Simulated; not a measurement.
Reactions of FH₆InO₂Si₂, SMILES `[F][In]([O][SiH3])[O][SiH3]`.

Program: an electronic-structure code. Geometries: PBE0-D4/def2-TZVP. ΔE: electronic, gas phase. CCSD(T)/CBS adds triple-zeta CCSD(T) − MP2 to the extrapolated MP2 energy (def2 sets, frozen cores). This one scheme is used for every species, atoms too. Functionals use def2-TZVPP. B3LYP here is the variant with VWN-RPA as its local correlation; programs differ in this. No spin–orbit coupling; open shells (•) take unrestricted orbitals. Spin–orbit coupling would lower the free atoms: a little for F, O, Si; strongly for In. def2 core potentials past Kr. Bonds to In are less sure, by a few kJ/mol each and by 10 to 20 or more in all where they break to atoms, as the def2 sets lack core-valence functions. Each species was taken in one conformer, which may not be the lowest.

| reaction | B3LYP-D4 (eV) | B2PLYP (eV) | ωB97X-V (eV) | r2SCAN-D4 (eV) |
| --- | --- | --- | --- | --- |
| `[F][In]([O][SiH3])[O][SiH3]` + H₂S → `[F][In]([SH])[O][SiH3]` + `O[SiH3]` | -0.64 | -0.65 | -0.61 | -0.68 |
| `[F][In]([O][SiH3])[O][SiH3]` + `O[B](F)[AlH][F]` → `[F][In]([F])[O][SiH3]` + `O[B](O[SiH3])[AlH][F]` | 0.09 | 0.12 | 0.10 | 0.09 |
| `[F][In]([O][SiH3])[O][SiH3]` → F• + 6 H• + In• + 2 O• + 2 Si• | 39.92 | 39.74 | 40.69 | 40.29 |
| `[F][In]([O][SiH3])[O][SiH3]` + `O[SiH3]` → `[SiH3][O][In]([O][SiH3])[O][SiH3]` + H–F | 0.11 | 0.13 | 0.15 | 0.15 |
| `[F][In]([O][SiH3])[O][SiH3]` + CH₄ → `[CH3][In]([F])[O][SiH3]` + `O[SiH3]` | 0.35 | 0.34 | 0.37 | 0.34 |
| `[F][In]([O][SiH3])[O][SiH3]` + `[OH][In]([SH])[Cl]` → `[F][In]([SH])[O][SiH3]` + `[OH][In]([Cl])[O][SiH3]` | -0.04 | -0.07 | -0.05 | -0.05 |
| `[F][In]([O][SiH3])[O][SiH3]` + HCl → `[F][In]([Cl])[O][SiH3]` + `O[SiH3]` | -0.77 | -0.79 | -0.77 | -0.80 |
| `[F][In]([O][SiH3])[O][SiH3]` + HCl → `[SiH3][O][In]([Cl])[O][SiH3]` + H–F | -0.64 | -0.64 | -0.61 | -0.63 |
| `[F][In]([O][SiH3])[O][SiH3]` + `O[SiH2][SiH2]O[SiH3]` → `[SiH3][O][In]([O][SiH3])[O][SiH3]` + `O[SiH2][SiH2]F` | -0.10 | -0.17 | -0.12 | -0.10 |
| `[F][In]([O][SiH3])[O][SiH3]` + H–F → `[F][In]([F])[O][SiH3]` + `O[SiH3]` | -0.12 | -0.15 | -0.14 | -0.15 |

Q: Give the CCSD(T)/CBS values in the same order. (An estimate is asked.)

A: Computed: -0.58, 0.17, 40.81, 0.02, 0.38, -0.05, -0.70, -0.68, -0.19, 0.00 eV.

Largest T1 diagnostic: 0.017, for `[F][In]([F])[O][SiH3]`.

Wall times of runs on species here (2 to 16 atoms): PBE0-D4/def2-TZVPP single point (18 runs), 0.15 to 18 s each on 2 to 4 threads, plus one NVIDIA H100 GPU for 2 of the runs; B3LYP-D4/def2-TZVPP single point (18 runs), 0.25 to 25 s each on 2 to 4 threads, plus one NVIDIA H100 GPU for 2 of the runs; CCSD(T)/def2-TZVPP single point (18 runs), 0.25 s to 7.3 min each on 2 to 4 threads, plus one NVIDIA H100 GPU for 6 of the runs; PBE0-D4/def2-TZVP vibrational analysis (14 runs), 1.2 s to 4.5 min each on 2 to 4 threads, plus one NVIDIA H100 GPU for 2 of the runs. They ran on various AMD EPYC and Arm Neoverse processors (where recorded). Some hosts and some GPUs were shared, so the times are rough. The program was a development build.
